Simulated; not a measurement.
Results of a calculation; reference values are marked as such.
Charge is removed step by step from the 6d level of neutral flerovium, starting from [Rn] 5f14 6d10 7s2 7p2. Level of theory: scalar-relativistic Kohn-Sham, BLYP, spin-unpolarised, spherical densities, finite nucleus; Fermi nuclear charge, rms radius 6.1 fm (estimated from 0.836 A^(1/3) + 0.57 fm) (a radial shooting solver on a logarithmic mesh with Libxc functionals).

removed (e)  E - E(0) (eV)  eigenvalue (eV)  E minus straight line (eV)
0                    0.000          -16.965                       0.000
0.1                  1.745          -17.957                      -0.475
0.2                  3.591          -18.973                      -0.849
0.3                  5.540          -20.009                      -1.121
0.4                  7.592          -21.065                      -1.288
0.5                  9.752          -22.139                      -1.349
0.6                 12.019          -23.230                      -1.302
0.7                 14.397          -24.337                      -1.145
0.8                 16.885          -25.458                      -0.877
0.9                 19.487          -26.594                      -0.495
1                   22.202          -27.743                       0.000

Removing the whole electron costs 22.202 eV by Delta-SCF, against 16.965 eV from minus the eigenvalue at the starting occupation. Slater's transition state (half an electron removed) gives 22.139 eV. Integrating minus the eigenvalue over the occupation (Janak's theorem) gives 22.210 eV. In this scalar-relativistic scheme the density is built from large components alone, so the theorem holds only approximately. The mean slope of the eigenvalue, de/dn, is 10.8 eV per electron.

Run times: 11 timed runs behind this took 0.15 to 0.22 s of wall time each (median 0.15 s), on one thread (processor not recorded).
